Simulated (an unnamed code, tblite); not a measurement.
Cost and result up the ladder for `C[Si](C)(C)O[Si](C)(C)O[Si](C)(C)O[Si](C)(C)O[Si](C)(C)O[Si](C)(C)C` (67 atoms). The state is a singlet with charge 0. Geometry: PBE-D4/def2-SVP.

Cartesian coordinates in Å:
```
C 1.186 2.972 2.270
Si 0.646 4.084 0.847
C -1.018 4.891 1.217
C 1.953 5.402 0.493
O 0.463 3.104 -0.510
Si 0.550 2.808 -2.152
C -1.043 3.357 -2.975
C 2.071 3.637 -2.877
O 0.680 1.148 -2.354
Si 1.214 -0.176 -1.461
C 2.709 0.286 -0.428
C 1.565 -1.546 -2.690
O -0.007 -0.654 -0.407
Si -1.689 -0.536 -0.325
C -2.152 1.069 0.530
C -2.419 -0.683 -2.046
O -2.236 -1.827 0.587
Si -1.885 -2.654 2.010
C -3.512 -3.196 2.764
C -0.876 -1.543 3.149
O -1.014 -4.034 1.652
Si 0.251 -4.564 0.666
C -0.304 -4.488 -1.135
C 0.620 -6.337 1.180
C 1.750 -3.452 0.949
H 2.205 2.567 2.099
H 0.493 2.112 2.379
H 1.200 3.527 3.231
H -1.791 4.121 1.421
H -1.365 5.503 0.358
H -0.955 5.555 2.104
H 1.641 6.068 -0.339
H 2.922 4.938 0.213
H 2.128 6.038 1.386
H -1.914 2.857 -2.503
H -1.045 3.099 -4.054
H -1.185 4.453 -2.882
H 2.182 3.388 -3.953
H 2.016 4.740 -2.783
H 2.986 3.295 -2.351
H 2.440 1.099 0.275
H 3.070 -0.580 0.163
H 3.542 0.638 -1.070
H 1.891 -2.469 -2.172
H 0.658 -1.784 -3.281
H 2.364 -1.241 -3.398
H -1.746 1.940 -0.019
H -1.724 1.093 1.553
H -3.253 1.171 0.614
H -3.522 -0.571 -2.027
H -1.994 0.097 -2.710
H -2.185 -1.675 -2.482
H -3.345 -3.811 3.672
H -4.135 -2.322 3.044
H -4.084 -3.807 2.035
H -0.542 -2.094 4.052
H 0.024 -1.165 2.621
H -1.471 -0.668 3.483
H 0.478 -4.878 -1.819
H -1.226 -5.085 -1.287
H -0.521 -3.440 -1.422
H 1.445 -6.766 0.573
H 0.919 -6.386 2.248
H -0.273 -6.981 1.048
H 2.609 -3.749 0.311
H 2.081 -3.489 2.007
H 1.479 -2.405 0.706
```

The unnamed code on 2 threads of AMD EPYC 7R13 on a shared host and a share (18 GiB) of an NVIDIA H100 80GB HBM3; xTB runs through tblite. Times are rough, summed over both states, and most runs start from the orbitals of an earlier one. PBE0-D4/def2-SVP serves as the yardstick here, not as an exact answer. The other state is a triplet.

The xTB rows come from tblite. Single mean-field runs in def2-SVP are fitted with def2-universal-jkfit. HOMO above LUMO, or a gap near zero within one spin, warns that the state may not be the lowest or that an electron is smeared out.

xTB has no spin-polarisation term.

```csv
level,functions,wall time,vertical triplet (eV),difference from PBE0-D4/def2-SVP (eV),remarks
GFN2-xTB,172,–,6.23,-1.40,–
GFN1-xTB,214,–,7.01,-0.63,–
PBE-D4/def2-SVP,584,30 s,6.34,-1.30,gap within one spin near zero (triplet)
PBE0-D4/def2-SVP (with forces),584,50 s,7.63,0.00,–
```
